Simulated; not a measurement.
```yaml
crystal:
  periodic: [false, false, false]
  atoms:
    - {symbol: N, position_ang: [-0.483138, 1.893301, -0.323502]}
    - {symbol: C, position_ang: [-0.469303, 0.521409, -0.405300]}
    - {symbol: C, position_ang: [0.840566, -0.216457, 0.469002]}
    - {symbol: Sb, position_ang: [1.080559, -2.293171, 0.276866]}
    - {symbol: H, position_ang: [-1.382918, 2.133570, -0.852087]}
    - {symbol: H, position_ang: [-0.651242, 2.009992, 0.758695]}
    - {symbol: H, position_ang: [-0.231026, 0.224530, -1.214337]}
    - {symbol: H, position_ang: [-1.288812, -0.045079, 0.129582]}
    - {symbol: H, position_ang: [1.715646, 0.310266, 0.092905]}
    - {symbol: H, position_ang: [0.726273, 0.163520, 1.651975]}
    - {symbol: H, position_ang: [0.749681, -2.265026, -1.305418]}
    - {symbol: H, position_ang: [-0.625587, -2.572322, 0.676997]}
basis:
  gaussian: {orbitals: x2c-TZVPPall}
hamiltonian: {xc: {name: HSE06}}
smearing: {width: 0.1}
output: {forces: true}
```

```sh
$ dft run in.yaml --threads 4 --pin off --events-out ev --progress --plain --max-ram 10444MiB
```

Output, abridged:

```
Error: YAML parse error: error: line 19 column 1: unknown field `smearing`, expected one of crystal, accuracy, basis, kpoints, hamiltonian, magnetization, projection, total_charge, correlation, batch, efield, external_charges, scf, relax, neb, saddle, md, ramp, phonons, dielectric, real_time, elastic, magnetic_configurations, gw, evaluate, workflow, output, checkpoint, execution
17 |   gaussian: {orbitals: x2c-TZVPPall}
18 | hamiltonian: {xc: {name: HSE06}}
19 | smearing: {width: 0.1}
20 | output: {forces: true}
```

(1) What is wrong with this run?

## Answers

(1) The input holds a key that doesn't belong there. The program refused the input.

HSE06 is defined as in plane-wave codes.
